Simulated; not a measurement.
`CC(Cl)BS` and `CC(Cl)BN` differ in one atom or group.

PBE0-D4/def2-TZVP geometries, multiplicity 1. Each molecule was computed in one conformer, which needn't be the lowest.

```csv
property,`CC(Cl)BS`
LUMO energy (ωB97M-V/def2-TZVPP) / eV,0.74
LUMO energy (PBE0/def2-TZVPP) / eV,-1.25
HOMO energy (PBE/def2-TZVPP) / eV,-6.77
size of the dipole moment (B3LYP/def2-TZVPP) / D,2.20
LUMO energy (PBE/def2-TZVPP) / eV,-2.19
HOMO energy (ωB97M-V/def2-TZVPP) / eV,-10.25
```

Question: Give the same properties after the change, and the shifts. (Estimate.)

Answer: The calculation gave: 
| property | `CC(Cl)BN` | shift |
| --- | --- | --- |
| LUMO energy (ωB97M-V/def2-TZVPP) / eV | 1.88 | 1.14 |
| LUMO energy (PBE0/def2-TZVPP) / eV | -0.03 | 1.22 |
| HOMO energy (PBE/def2-TZVPP) / eV | -6.44 | 0.33 |
| size of the dipole moment (B3LYP/def2-TZVPP) / D | 2.97 | 0.77 |
| LUMO energy (PBE/def2-TZVPP) / eV | -1.04 | 1.15 |
| HOMO energy (ωB97M-V/def2-TZVPP) / eV | -10.10 | 0.15 |

With PBE0 the HOMO rises by 0.24 eV and the LUMO rises by 1.22 eV, so the gap widens by about 0.98 eV. PBE moves the HOMO by 0.33 eV and ωB97M-V by 0.15 eV. Dipoles are sizes alone; their direction can turn.

B3LYP here is the variant with VWN-RPA as its local correlation; programs differ in this.

Positive LUMOs are unbound, so they and the gaps depend on the basis.

Wall-clock times of runs on species here (11 to 12 atoms): PBE0-D4/def2-TZVPP single point (2 runs), 2.6 to 2.9 s each; wB97M-V/def2-TZVPP single point (2 runs), 8.5 to 12 s each; PBE0-D4/def2-TZVP relaxation (2 runs), 22 to 30 s each; PBE0-D4/def2-TZVP vibrational analysis, 2.8 min. They ran on 4 threads of Arm Neoverse V1 or Intel Xeon Platinum 8375C (where recorded). Some hosts were shared, so the times are rough. The program was a development build.
